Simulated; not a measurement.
Polarisability of the krypton ion Kr+, [Ar] 3d10 4s2 4p5, at imaginary frequency. All-electron calculation, scalar-relativistic Kohn-Sham, PBE, spin-unpolarised, spherical densities, finite nucleus; Fermi nuclear charge, rms radius 4.1884 fm. Program: a radial shooting solver on a logarithmic mesh with Libxc functionals. Response by self-consistent Sternheimer equations with the Hartree and adiabatic LDA kernel, the relativistic mass of each level held fixed and spin-orbit coupling left out.

w (hartree),alpha1(iw) (bohr^3)
0.00266,10.98
0.0143,10.98
0.0360,10.95
0.0697,10.87
0.118,10.67
0.186,10.25
0.280,9.471
0.413,8.210
0.605,6.481
0.892,4.527
1.35,2.744
2.12,1.435
3.59,0.6516
6.94,0.2490
17.5,0.06127

Static values: alpha1 = 10.98 bohr^3 (1.627 angstrom^3; uncoupled 17.11). C6 = 67.87, triple-dipole C9 = 541.7 atomic units. One-pole (London) frequency 4 C6 / (3 alpha1^2) = 0.750 hartree, against 0.718 for minus the highest occupied eigenvalue.

The run behind this needed 0.84 s of wall time on one thread (processor not recorded).
